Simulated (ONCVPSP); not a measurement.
Configuration tests for berkelium (Bk) (ONCV)

Bk (Z = 97), optimised norm-conserving Vanderbilt (ONCV), made with ONCVPSP 4.0.1 (LDA (Perdew-Wang 92), scalar-relativistic). Core [Rn], reference 5f9 6d0.5 7s1.5. Waves: 7s: rc 3.55 bohr, ncon 5, nbas 9, qcut 1.9 1/bohr, 1 projector; p scattering state at 0.02 Ha: rc 3.15 bohr, ncon 3, nbas 6, qcut 2.8 1/bohr, 2 projectors, debl 1.4 Ha; 6d: rc 3.25 bohr, ncon 3, nbas 6, qcut 3 1/bohr, 2 projectors, debl 2 Ha; 5f: rc 1.35 bohr, ncon 4, nbas 8, qcut 12.5 1/bohr, local. Local part: the f channel. Core correction: Teter function, fcfact 4, rcfact 1.45.

Energies are relative to the spin-unpolarised reference configuration 5f9 6d0.5 7s1.5; without spin polarisation the order of configurations can differ from experiment. Not all tests gave a result: 1 of 4 tests not solved or not reliable.

```
valence configuration  charge  ΔE all-electron (eV)  error AE − PS (meV)
          5f9 6d0 7s2       0                -1.533                 +2.1
          5f9 6d0 7s1      +1                 5.250                  -24
         5f10 6d0 7s0      +1                 6.019                 -416
```

Note: ghosts flagged at negative energy: s at -490.5 eV, s at -127.1 eV, p at -57.2 eV, p at -13.7 eV, d at -43.0 eV; no localised positive-energy state flagged. A true bound ghost makes a file unfit for plane-wave use.

The ONCVPSP run behind this took 5.4 s (wall time) on one thread (processor not recorded).
